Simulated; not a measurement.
F$_{6}$W (SMILES [F][W]([F])([F])([F])([F])[F]), singlet, geometry from GFN2-xTB (such geometries of metal compounds can be far from the true shape) (core potentials on W). Base run: the program with R2SCAN/def2-SV(P).

The input:
Input:
```yaml
crystal:
  periodic: [false, false, false]
  atoms:
    - {symbol: W, position_ang: [0.00000000, -0.00000000, -0.00000000]}
    - {symbol: F, position_ang: [1.10915424, -0.45499889, -1.39234928]}
    - {symbol: F, position_ang: [-1.10915424, 0.45499889, 1.39234928]}
    - {symbol: F, position_ang: [-1.16633876, 0.78225540, -1.18474218]}
    - {symbol: F, position_ang: [-0.88617967, -1.59904226, -0.18339327]}
    - {symbol: F, position_ang: [0.88617967, 1.59904226, 0.18339327]}
    - {symbol: F, position_ang: [1.16633876, -0.78225540, 1.18474218]}
basis:
  gaussian:
    orbitals: def2-SV_P_.json
hamiltonian:
  xc: r2scan
```
The basis file holds def2-SV(P) in the JSON format of the Basis Set Exchange.

Variants of this job, named by their change:

```csv
change,ΔE vs base (eV),<S^2>,outcome
base,0.00,0.000,converged
charge = 1; multiplicity = 4,-,-,cut at the time limit
charge = 0; multiplicity = 3; reference = restricted open-shell,5.32,2.000,converged
charge = -1; multiplicity = 2,-2.26,0.752,converged
charge = 1; multiplicity = 2; reference = restricted open-shell,14.68,0.750,converged
charge = 1; multiplicity = 2,14.64,0.759,converged
reference = unrestricted,0.00,0.000,converged
charge = 0; multiplicity = 3,5.26,2.005,converged
```

All states are at the same geometry, so the differences are vertical. Another spin state of an ion may lie lower. Anions depend strongly on diffuse functions, and one that lies above the neutral species isn't bound at this level. A row whose <S^2> is well above S(S+1) is a mixture of spin states.
